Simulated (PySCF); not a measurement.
The PySCF input, for the neopentasilane anion (a doublet) with its Si1–H8 bond stretched to about twice its normal length:
```python
from pyscf import gto, scf, dft

mol = gto.M(
    atom='''
Si   -0.791140   -0.670838   -2.315408
Si    0.193622   -0.183797   -0.155943
Si    0.034253    2.141074   -0.102507
Si   -1.536843   -0.714727    1.312691
Si    2.132824   -0.602768    1.234816
H    -2.026832   -0.369242   -3.106050
H    -0.796237   -2.152810   -2.445599
H     1.241986    0.172319   -4.318012
H     0.241947    2.782680    1.210145
H    -1.267299    2.703445   -0.512547
H     0.981789    2.870731   -0.966831
H    -2.888617   -0.270305    0.921480
H    -1.738404   -2.152507    1.576208
H    -1.415905   -0.156389    2.673598
H     2.232306   -2.083762    1.337257
H     3.319628   -0.242541    0.413262
H     2.674174   -0.245254    2.584681
''',
    basis='6-31g*',
    charge=-1,
    spin=1,
    verbose=4,
)

mf = dft.UKS(mol)
mf.xc = 'camb3lyp'
mf = mf.density_fit(auxbasis='def2-universal-jkfit')
mf.kernel()
```

### Question
Give the <S^2> at the level DF-CAMB3LYP/6-31G* run with PySCF.

### Answer
1.244, well above the value of a pure doublet: the converged state is strongly spin-contaminated.

### Question
Estimate the total energy that DF-CAMB3LYP/6-31G* returns for this input.

### Answer
-1454.4384 Eh

### Question
What HOMO energy does DF-CAMB3LYP/6-31G* give?

### Answer
-1.16 eV

### Question
What number of basis functions does DF-CAMB3LYP/6-31G* give?

### Answer
114

### Question
What is the computed Mulliken (on the basis functions themselves) charges in atom order (DF-CAMB3LYP/6-31G*)?

### Answer
Si1 0.00, Si2 -0.20, Si3 0.14, Si4 0.11, Si5 0.06, H6 -0.09, H7 -0.09, H8 -0.17, H9 -0.09, H10 -0.08, H11 -0.07, H12 -0.08, H13 -0.08, H14 -0.08, H15 -0.09, H16 -0.08, H17 -0.10

These values belong to the state on which the SCF converged, which isn't shown to be the lowest.

### Question
Roughly what does it cost on one core?

### Answer
about 60 core-seconds (a rough figure).
